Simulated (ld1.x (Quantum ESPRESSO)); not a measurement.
## Building the TM semilocal potential for Lr (PBE, scalar-relativistic).

ld1.x (Quantum ESPRESSO) 7.5 input, shortened:

```
&input
   title='Lr', zed=103., rel=1, dft='PBE', iswitch=3,
   config='[Rn] 5f14 6d1 7s2 7p0'
 /
 &inputp
   pseudotype=1, tm=.true., lloc=1,
   nlcc=.false.
 /
3
7S  1  0   2.00   0.00  2.85  2.85  0.0
6D  3  2   1.00   0.00  2.35  2.35  0.0
7P  2  1   0.00   0.00  3.80  3.80  0.0
 &test
   configts(1)='6d1 7s2 7p0'
 /
```

Poles of the logarithmic derivatives, all-electron (AE) and pseudo (PS). s: poles at 0.1, 3.4 (AE) and 0.1, 2.9 (PS) Ry. p: poles at 1.0, 4.9 (AE) and 1.0, 3.5 (PS) Ry. d: poles at 0.1, 2.6 (AE) and 0.1, 2.6 (PS) Ry. Test radius 4.09 bohr.

- Cutoffs needed: 12 Ry and 18 Ry (the cutoffs (Ry, on a coarse ladder) from which the occupation-weighted sum of valence levels, in a spherical-Bessel basis at the reference potential, stays within 10 and 1 mRy of its value at 400 Ry)
- Ghost test: no extra level below or beside the all-electron valence levels (s, d, p tested); the semilocal form is local in each channel, so this says nothing of the separable form that plane-wave codes build from it (spherical-Bessel basis up to 400 Ry, 20 bohr box)
- Largest excitation error: +199 meV (all-electron minus pseudo) for 6d1 7s0 7p0, out of 7 test configurations

Time and hardware: the calculation behind this took 1.7 s of wall time on one thread (processor not recorded).
